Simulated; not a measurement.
Reactions of C₂H₁₀BNSi, SMILES `CB(C)[SiH2]N`.

Calculated with an electronic-structure code (gas phase, PBE0-D4/def2-TZVP geometries, no zero-point term in ΔE). CBS: MP2 limit from def2 TZ/QZ plus the TZ coupled-cluster correction, frozen cores. This one scheme is used for every species. For Ge outer-core shells are correlated without core-valence functions, which leaves a few kJ/mol of doubt a bond. Scalar relativity is left out up to krypton. Each species was taken in one conformer, which may not be the lowest.

(1) Order these by ΔE at CCSD(T)/CBS, lowest first. (Best estimate.)
A. `CB(C)[SiH2]N` → `CBNC[SiH3]`
B. `CB(C)[SiH2]N` → `CN(C)B[SiH3]`
C. `CB(C)[SiH2]N` → `CB(C)N[SiH3]`
D. `CB(C)[SiH2]N` + `[NH2][GeH2][NH2]` → `N[SiH2][NH][GeH2][NH2]` + `CBC`
E. `CB(C)[SiH2]N` + `CCCC=O` → `CCCC(C)=O` + `CB[SiH2]N`
F. `CB(C)[SiH2]N` → `CBC` + `N[SiH]`
G. `CB(C)[SiH2]N` + PH₃ → `N[SiH2]P` + `CBC`
H. `CB(C)[SiH2]N` + `BCC(O)=S` → `CBCC(O)=S` + `CB[SiH2]N`

Largest T1 diagnostic: 0.016, for `BCC(O)=S`.

## Answers

(1) C (-158.8 kJ/mol), D (-106.9 kJ/mol), G (-46.2 kJ/mol), A (-29.3 kJ/mol), H (-10.0 kJ/mol), E (+19.6 kJ/mol), B (+36.3 kJ/mol), F (+126.1 kJ/mol).

Wall-clock times of runs on species here: PBE0-D4/def2-TZVP vibrational analysis (8 runs), 8.5 s to 4.8 min each. They ran on 2 to 4 threads of AMD EPYC 7R13 or Arm Neoverse V2 (where recorded). Some shared hosts; development build.
